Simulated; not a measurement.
Rb I, 37 electrons, occupied as [Kr] 5s1 (the NIST ground configuration).

Calculated with a radial shooting solver on a logarithmic mesh with Libxc functionals: Dirac Kohn-Sham, AM05, spin-unpolarised, spherical densities, finite nucleus; Fermi nuclear charge, rms radius 4.2036 fm.

Energy parts (hartree):
| part | energy |
|---|---|
| total | -2978.05419 |
| kinetic | 3062.02162 |
| electron-nucleus | -7194.10841 |
| Hartree | 1251.41118 |
| exchange-correlation | -97.37858 |

Orbitals (lengths in bohr, moments of r in powers of bohr; r(90%) holds 90 % of the orbital's charge):
orbital	occ.	eigenvalue (hartree)	<r>	r(90%)	<r^4>	<1/r>
1s1/2	2	-551.4499	0.04033	0.0722	0.00001239	37.84
2s1/2	2	-73.66770	0.1778	0.275	0.002408	8.493
2p1/2	2	-66.84966	0.1524	0.249	0.001637	8.467
2p3/2	4	-64.62095	0.1565	0.255	0.001786	8.156
3s1/2	2	-10.91607	0.5112	0.760	0.1423	2.820
3p1/2	2	-8.47396	0.5121	0.780	0.1578	2.710
3p3/2	4	-8.13850	0.5226	0.796	0.1708	2.635
3d3/2	4	-3.85612	0.5232	0.853	0.2350	2.402
3d5/2	6	-3.79910	0.5270	0.859	0.2416	2.383
4s1/2	2	-1.17124	1.455	2.15	9.233	0.9232
4p1/2	2	-0.60890	1.699	2.58	19.29	0.7839
4p3/2	4	-0.57625	1.738	2.64	21.22	0.7640
5s1/2	1	-0.08016	5.270	7.95	1699	0.2398
5p1/2	0	-0.02710	7.626	11.7	8064	0.1635
5p3/2	0	-0.02604	7.763	11.9	8647	0.1605

The highest occupied level is 5s1/2 at -2.181 eV. Summed over all electrons, <r^2> = 63.70 bohr^2, which gives a Langevin (diamagnetic) susceptibility term of -50.5 x 10^-6 cm^3/mol. For comparison, the ionisation energy in NIST's Atomic Spectra Database is 4.177 eV (measured). In exact Kohn-Sham theory the highest level is minus the ionisation energy, but local and semilocal functionals leave it too shallow, through self-interaction and a potential that decays too fast; potentials with the right tail come closer. The electron density at the nucleus is 5.474e+04 e/bohr^3.

Run on one thread of a shared host, so times are rough (Arm Neoverse V1): 0.14 s of CPU time, 0.14 s wall, 15 iterations on 2437 mesh points.

Beside tabulated values, note that spin-unpolarised runs miss the spin-polarisation part of the exchange energy of open shells.
